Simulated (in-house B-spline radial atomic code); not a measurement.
Ionising Md+ with different functionals

Computed with a B-spline radial code for spherical atoms: scalar-relativistic (spin-free X2C) Hamiltonian, Fermi nucleus of rms radius 5.89206 fm, spin-polarised at highest spin, spherical fractional occupations for the functionals, the average over the highest-spin determinants for Hartree-Fock. The ionisation energy is the difference of two self-consistent energies, [Rn] 5f13 7s1 → [Rn] 5f13, without Breit or QED terms; ε is the level of the shell that loses the electron (its least bound occupied spin orbital). There is no spin-orbit coupling in this Hamiltonian.

Hybrids are left out here: with spherical fractional occupations of an open shell their exact exchange keeps a self-interaction that integer-occupation calculations don't have.

```csv
method,rung,ΔSCF (eV),-ε(7s) (eV)
Hartree-Fock,Hartree-Fock,?,?
LDA VWN5,LDA,13.16,10.24
LDA PW92,LDA,13.16,10.24
LDA exchange-only,LDA,12.38,9.54
PBE,GGA,12.90,9.96
PBEsol,GGA,12.85,10.00
BLYP,GGA,13.00,9.94
RPBE,GGA,12.78,9.83
PW91,GGA,12.96,10.03
BP86,GGA,12.96,10.15
AM05,GGA,12.81,9.98
OLYP,GGA,?,?
TPSS,meta-GGA,12.56,9.77
SCAN,meta-GGA,12.81,10.22
r2SCAN,meta-GGA,12.60,10.08
M06-L,meta-GGA,11.81,9.67
revTPSS,meta-GGA,12.52,9.79
```

Task: What does OLYP give?

Result: ΔSCF 12.59 eV, and -ε(7s) = 9.58 eV.

Task: What does Hartree-Fock give?

Result: ΔSCF 11.65 eV, and -ε(7s) = 11.71 eV.

Task: Among the functionals, which spreads more, the ΔSCF values or the orbital energies?

Result: The ΔSCF values: ΔSCF values span about 1.35 eV and the orbital energies 0.70 eV.

Task: How do they compare with the NIST value?

Result: NIST lists 12.4 eV ± 0.4 (semi-empirical, ground level to ground level). Errors run from -0.75 to +0.76 eV; all lie within about twice that uncertainty, so the table can't rank the methods. Hartree-Fock also lacks correlation.

Time and hardware: 17 timed runs behind this needed 0.76 to 8.2 s of wall time each (median 0.86 s), on one thread (processor not recorded).
